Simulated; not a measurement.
Values are calculated unless marked as measured or tabulated.
The oxygen ion O7+, 1 electrons, occupied as 2s1 (not the ground configuration).

Code: a radial shooting solver on a logarithmic mesh with Libxc functionals. Model: scalar-relativistic Kohn-Sham, PBE, spin-polarised, spherical densities, finite nucleus; open shells are filled with parallel spins first; Fermi nuclear charge, rms radius 2.6991 fm.

Energy parts (Ry):
total: -16.13363
kinetic: 16.14020
electron-nucleus: -32.15729
Hartree: 1.21359
exchange-correlation: -1.33013

Orbitals (lengths in bohr, moments of r in powers of bohr; r(max) is where P^2 peaks):
| orbital | occ. | eigenvalue (Ry) | <1/r> | <r> | r(max) | <r^4> |
|---|---|---|---|---|---|---|
| 2s up | 1 | -15.28785 | 2.010 | 0.7436 | 0.6477 | 0.6797 |

The highest occupied level is 2s up at -208.00 eV. The spin density at the nucleus is 21.26 e/bohr^3 (2s 21.26).

Time and hardware: the run behind this took 0.18 s of wall time on one thread (processor not recorded).
